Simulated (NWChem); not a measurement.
```csv
,SMILES,formula,geometry optimised at
A,[Cl][Sn]([Cl])([Cl])[Cl],SnCl4,PBE0/def2-SVP
B,[In]([Br])([Cl])[Cl],InBrCl2,PBE0/def2-SVP
C,[Cl][InH][Cl],InHCl2,PBE0/def2-SVP
D,[Cl][Ge]([Cl])([Cl])[Cl],GeCl4,PBE0/def2-SVP
```

Task: Rank by static isotropic polarisability, lowest first, as NWChem gives it at PBE0/def2-SVPD; def2 core potentials past Kr.

Result: C (63.9 bohr³), D (83.2 bohr³), B (85.6 bohr³), A (94.0 bohr³)
